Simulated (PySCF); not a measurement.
# Static response to an electric field

Species: C5H5F3O2.
Structure used (GFN2-xTB), in Å, numbered top down from 1:
```
atom  x, y, z in Å
C1    -1.0153   -1.5467    0.3994
C2    -0.9382   -0.2467    0.1378
C3     0.3452    0.4828   -0.0237
O4     0.4584    1.6761    0.0245
O5     1.3760   -0.3648   -0.2520
C6     2.6560    0.1832   -0.3153
F7     3.2432    0.0918    0.9087
C8    -2.1626    0.6258   -0.0118
F9    -3.2189    0.1187    0.6615
F10   -2.5406    0.6804   -1.3156
H11   -1.9693   -2.0313    0.5293
H12   -0.1279   -2.1459    0.5046
H13    2.6266    1.2468   -0.5893
H14    3.2486   -0.4181   -1.0126
H15   -1.9858    1.6559    0.3325
```

Level: PBE0/def2-SVPD (PySCF), static field, nuclei fixed, core orbitals frozen in the response. The polarisability tensor in these axes (au):

```
x   79.67  2.87 -1.75
y    2.87 76.66 -4.04
z   -1.75 -4.04 52.95
```

Problem. What are the eigenvalues, a third of the trace, and Δα (Δα² = ½Σ(αi − αj)² over the three pairs)?

Solution. Principal values 52.22, 75.19 and 81.86 au; mean 69.76 au = 10.34 Å³ = 11.50 × 10⁻⁴⁰ C²·m²/J; Δα = 26.93 au (39 % of the mean).

Problem. What is the dipole moment, and where does it point?

Solution. (1.22, -1.89, -0.56) D, 2.31 D in size, pointing from the negative to the positive side. Measured along this direction, the outermost atoms are H15 at the negative end and H14 at the positive end.

Problem. Refractivity n − 1 of an ideal gas of it at 350 K and 1 atm, from the electronic α?

Solution. N = p/kT = 2.0968 × 10¹⁹ cm⁻³, so n − 1 = 2π × N × 10.34 × 10⁻²⁴ cm³ = 1362 × 10⁻⁶ at long wavelengths.

Problem. Form Σ f/ω² (atomic units) for the 6 lowest TDDFT singlets, given as eV and f, and set it beside the mean polarisability, which is this sum over all singlets: 4.96, 0.0006; 6.35, 0.1791; 6.58, 0.0968; 6.78, 0.0369; 6.96, 0.0475; 7.73, 0.0050.

Solution. They add up to 6.34 au, 9.1 % of the 69.76 au; the largest single term is 3.28 au, from the state at 6.35 eV. Terms in order: 0.02, 3.28, 1.65, 0.59, 0.73, 0.06 au. Higher excitations give the rest. The strengths listed sum to 0.366.

Problem. Give the principal axes and the span of the nuclei along them.

Solution. Largest value along (0.82, 0.55, -0.13), where the nuclei span 5.74 Å; middle along (-0.57, 0.82, -0.10), 4.52 Å; least along (0.05, 0.16, 0.99), 2.37 Å. The response follows the extents in order.

Problem. In a dilute gas of rigid molecules at 350 K, how does the orientational term μ²/3kT compare with the electronic polarisability?

Solution. In Gaussian units μ²/3kT = 36.91 Å³ against 10.34 Å³, a ratio of 3.57; the Debye molar polarisation (4π/3)N_A(α + μ²/3kT) is 119.2 cm³/mol, leaving out the vibrational part.

One conformer (not necessarily the lowest) at the GFN2-xTB geometry, without solvent, vibrations or thermal averaging.

These values come from a run that also computed excited states. On an Arm Neoverse V1 with one thread, on a shared host, this took 60 s wall (grids of density and orbitals included) and 1.0 GiB of memory at its peak.
